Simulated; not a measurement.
The numbers below are computed, except where a source is named.
Exchange energies: the exact (Fock) value of the Kohn-Sham orbitals and density-functional approximations, as 100 (|E| - |E exact|)/|E exact|, negative where the magnitude is too small. Species: Og [Rn] 5f14 6d10 7s2 7p6; Br2+ [Ar] 3d10 4s2 4p3; O4+ [He] 2s2. Code: a radial shooting solver on a logarithmic mesh with Libxc functionals. Model: non-relativistic Kohn-Sham, exchange-only LDA, spin-polarised, spherical densities, point nucleus. Every spin shell is full or empty, so the densities are truly spherical. Functionals are evaluated on that one density, not self-consistently.

functional             Og      Br2+       O4+
exact (hartree)  -645.552  -88.8789  -5.91337
LDA                 -3.22     -5.55    -12.68
PBEsol              -1.57     -2.49     -5.21
revPBE              -0.30     -0.16     +0.27
OPTX                +2.29     +0.93     -0.01
AM05                -3.08     -5.09    -10.02
SOGGA               -1.57     -2.51     -5.35
B86b                -0.06     +0.13     -0.07
G96                 +0.45     +0.39     -0.11
EV93                -0.63     +0.09     +4.53
APBE                +0.14     +0.49     +0.64
TPSS                -0.54     -0.04     +0.52
SCAN                -0.09     +0.29     -0.36
Tao-Mo              -0.84     -0.61     +0.69
TASK                -1.60     -2.41     -2.99

Time and hardware: 3 timed runs behind this needed 0.06 to 0.33 s of wall time each, on one thread of Arm Neoverse V2. The hosts were shared, so the times are rough.
